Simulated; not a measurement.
Calculated with an electronic-structure code (gas phase, PBE0-D4/def2-TZVP geometries, no zero-point term in ΔE). CCSD(T)/CBS is the MP2 limit (def2-TZVPP, def2-QZVPP) plus CCSD(T) − MP2 in def2-TZVPP, frozen cores. This one scheme is used for every species. DFT in def2-TZVPP. One conformer a species, not always the lowest.

Reaction (formal exchange of groups at the Si–B bond): `B[SiH](O)OC` + `CO[SiH](C)Cl` → `CO[Si@H](O)C[Si@@H](Cl)OC` + BH₃

CCSD(T)/CBS gives -0.46 eV.

(1) Another level gave -0.46 eV. Which?
A. MP2/def2-TZVPP
B. r2SCAN/def2-TZVPP
C. CCSD/def2-TZVPP
D. PBE-D4/def2-TZVPP

Largest T1 diagnostic among the species: 0.012.

Answers

(1) C. CCSD/def2-TZVPP -0.46, PBE-D4 -0.34, MP2/def2-TZVPP -0.55, r2SCAN -0.41 eV.

The D4 term adds −0.13 eV with B3LYP and −0.08 eV with PBE0; it sums over pairs of atoms, weighted by their polarisabilities, and B3LYP, whose exchange is more repulsive, gets the larger term. In def2-TZVPP, CCSD(T) changes the Hartree–Fock value by −0.05 eV (the triples alone add −0.01 eV) and MP2 changes it by −0.12 eV.

B3LYP here is the variant with VWN-RPA as its local correlation; programs differ in this.

CCSD(T)/CBS has its own doubt, a few kJ/mol and more with outer-core shells, so smaller differences from it don't rank the levels.

Wall-clock times of runs on species here: CCSD(T)/def2-TZVPP single point (4 runs), 0.85 to 62 s each. They ran on 2 to 4 threads of Intel Xeon 6975P-C (where recorded), plus one NVIDIA H100 GPU for one of the runs. Some shared hosts and GPUs; development build.
